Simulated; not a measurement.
Species: the lawrencium ion Lr79+. Configuration: [Ne] 3s1 3p6 3d6 4f1 (not the ground configuration). All-electron calculation, Dirac Kohn-Sham, PBEsol, spin-unpolarised, spherical densities, point nucleus; open shells fill j = l - 1/2 first. Program: a radial shooting solver on a logarithmic mesh with Libxc functionals.

Normalised radial functions P(r) = r R(r) (large component), r in bohr:

| r | 2p3/2 | 3p3/2 |
|---|---|---|
| 0.0008699 | 0.0248 | 0.0145 |
| 0.001097 | 0.0377 | 0.0221 |
| 0.001384 | 0.0572 | 0.0334 |
| 0.001745 | 0.0863 | 0.0504 |
| 0.0022 | 0.1296 | 0.0757 |
| 0.002775 | 0.1935 | 0.1128 |
| 0.0035 | 0.2867 | 0.1669 |
| 0.004413 | 0.4209 | 0.2443 |
| 0.005566 | 0.6106 | 0.3531 |
| 0.007019 | 0.8726 | 0.5020 |
| 0.008852 | 1.2237 | 0.6985 |
| 0.01116 | 1.6760 | 0.9454 |
| 0.01408 | 2.2283 | 1.2343 |
| 0.01775 | 2.8544 | 1.5356 |
| 0.02239 | 3.4898 | 1.7885 |
| 0.02824 | 4.0246 | 1.8934 |
| 0.03561 | 4.3140 | 1.7211 |
| 0.04491 | 4.2198 | 1.1516 |
| 0.05664 | 3.6815 | 0.1509 |
| 0.07142 | 2.7839 | -1.1360 |
| 0.09007 | 1.7606 | -2.3469 |
| 0.1136 | 0.8904 | -3.0173 |
| 0.1433 | 0.3403 | -2.8622 |
| 0.1807 | 0.0915 | -2.0335 |
| 0.2278 | 0.0158 | -1.0483 |
| 0.2873 | 0.0016 | -0.3695 |
| 0.3624 | 0.0001 | -0.0818 |
| 0.457 | 0.0000 | -0.0101 |
| 0.5763 | 0.0000 | -0.0006 |
| 0.7268 | 0.0000 | 0.0000 |

2p3/2: eigenvalue -28617 eV, 0 radial nodes, <r> = 0.0488 bohr, 90 % of the charge inside 0.0794 bohr. 3p3/2: eigenvalue -11534.7 eV, 1 radial node at r = 0.0583 bohr, <r> = 0.129 bohr, 90 % of the charge inside 0.193 bohr.

Timing: the calculation behind this took 0.13 s on one thread (processor not recorded).
